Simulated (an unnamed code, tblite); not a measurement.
Cost and result up the ladder for cis-Sn(NCMe)2Cl4 (C₄H₆Cl₄N₂Sn) (17 atoms). The state is a singlet with charge 0. Geometry: PBE-D4/def2-SVP.

```tsv
atom	x (Å)	y (Å)	z (Å)
Sn1	-0.568	0.765	-0.801
N2	1.451	0.781	0.635
C3	2.288	1.571	0.837
C4	3.286	2.602	1.033
H5	3.003	3.465	0.394
H6	4.289	2.242	0.732
H7	3.313	2.928	2.091
Cl8	-2.578	0.380	-2.042
N9	-0.939	-1.497	0.085
C10	-1.682	-2.394	0.012
C11	-2.642	-3.471	-0.122
H12	-3.424	-3.149	-0.841
H13	-3.117	-3.695	0.853
H14	-2.151	-4.386	-0.510
Cl15	0.108	2.977	-1.441
Cl16	0.935	-0.449	-2.208
Cl17	-1.571	1.330	1.294
```

The unnamed code on 2 threads of AMD EPYC 7R13 on a shared host and a share (18 GiB) of an NVIDIA H100 80GB HBM3; xTB runs through tblite on one thread. Times are rough, summed over both states, and most runs start from the orbitals of an earlier one. PBE0-D4/def2-TZVP serves as the yardstick here, not as an exact answer. The other state is a doublet.

In the def2 sets Sn takes a core potential; there is no spin–orbit coupling. The xTB rows come from tblite. Single mean-field runs in def2-TZVP are fitted with def2-universal-jkfit. HOMO above LUMO, or a gap near zero within one spin, warns that the state may not be the lowest or that an electron is smeared out.

Raw xTB energies of ions are shifted by several eV.

```
                              level  functions  vertical IE (eV)  difference from PBE0-D4/def2-TZVP (eV)                                     remarks
LDA (SPW92)/def2-TZVP (with forces)        420              9.16                                   -0.56  gap within one spin near zero (+1 doublet)
    PBE0-D4/def2-TZVP (with forces)        420              9.72                                    0.00                                           –
                           GFN1-xTB         81             14.15                                    4.43                                           –
                   PBE-D4/def2-TZVP        420              9.02                                   -0.70  gap within one spin near zero (+1 doublet)
                           GFN2-xTB         75             13.49                                    3.77                                           –
```

Estimate how long each takes.

PBE-D4/def2-TZVP 14 s; LDA (SPW92)/def2-TZVP (with forces) 17 s; PBE0-D4/def2-TZVP (with forces) 23 s. On shared hardware such times vary by a factor of up to 3.
